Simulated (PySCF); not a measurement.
## Which basis set comes closest?

Molecule: 1,2-difluorobenzene (Fc1ccccc1F, C6H4F2).

Geometry:
```json
{"atom": "F1", "x (Å)": "1.151", "y (Å)": "2.123", "z (Å)": "0.285"}
{"atom": "C2", "x (Å)": "0.535", "y (Å)": "0.957", "z (Å)": "0.132"}
{"atom": "C3", "x (Å)": "-0.846", "y (Å)": "0.892", "z (Å)": "0.024"}
{"atom": "C4", "x (Å)": "-1.467", "y (Å)": "-0.347", "z (Å)": "-0.139"}
{"atom": "C5", "x (Å)": "-0.703", "y (Å)": "-1.511", "z (Å)": "-0.192"}
{"atom": "C6", "x (Å)": "0.686", "y (Å)": "-1.443", "z (Å)": "-0.082"}
{"atom": "C7", "x (Å)": "1.300", "y (Å)": "-0.210", "z (Å)": "0.079"}
{"atom": "F8", "x (Å)": "2.620", "y (Å)": "-0.119", "z (Å)": "0.182"}
{"atom": "H9", "x (Å)": "-1.417", "y (Å)": "1.822", "z (Å)": "0.068"}
{"atom": "H10", "x (Å)": "-2.554", "y (Å)": "-0.397", "z (Å)": "-0.224"}
{"atom": "H11", "x (Å)": "-1.187", "y (Å)": "-2.482", "z (Å)": "-0.319"}
{"atom": "H12", "x (Å)": "1.312", "y (Å)": "-2.336", "z (Å)": "-0.120"}
```

Geometry PBE0-D3(BJ)/def2-SVP throughout; GIAO in PySCF 2.14.0 with density-fitted response routines, gas phase, one conformer, non-relativistic; equivalent atoms averaged; functional PBE0.

Reference values (measured; G. Saielli, R. Bini, A. Bagno, Computational 19F NMR. 2. Organic compounds, RSC Adv. 2014, ESI (exp. from Berger-Braun-Kalinowski 1994 and Everett 1995)): δ(F1/F8) = -138.9 ppm vs CFCl3. Computed shifts are taken against CFCl3, calculated as an isolated molecule at each level.

Question: How do the basis sets STO-3G, pcSseg-0, 6-31G, 6-31G*, cc-pVDZ, def2-SVP, pcSseg-1, aug-cc-pVDZ, 6-311+G(2d,p), def2-TZVP, cc-pVTZ, IGLO-III perform against the reference? Times are CPU seconds on shared hosts with different chips, so compare them loosely.

Answer: 
```tsv
basis set	functions	F1/F8	abs. error F	core-s
STO-3G	44	-31.5	107.4	4
pcSseg-0	80	-134.4	4.5	6.3
6-31G	80	-146.4	7.5	7.6
6-31G*	120	-131.8	7.1	12
cc-pVDZ	132	-127.3	11.6	13
def2-SVP	132	-118.0	20.9	12
pcSseg-1	156	-139.5	0.6	12
aug-cc-pVDZ	220	-133.1	5.8	28
6-311+G(2d,p)	240	-141.8	2.9	32
def2-TZVP	272	-138.6	0.3	39
cc-pVTZ	296	-134.8	4.1	43
IGLO-III	320	-140.6	1.7	51
```

For ¹⁹F the closest is def2-TZVP (0.3 ppm, with pcSseg-1 practically level) and the furthest STO-3G (107.4 ppm). Where a smaller basis beats a larger one, errors probably cancel. One molecule is a small sample, and vibrational and solvent effects are absent from the calculation.

A small basis that lands close on one nucleus may do so by chance; judge by the trend and by all nuclei.
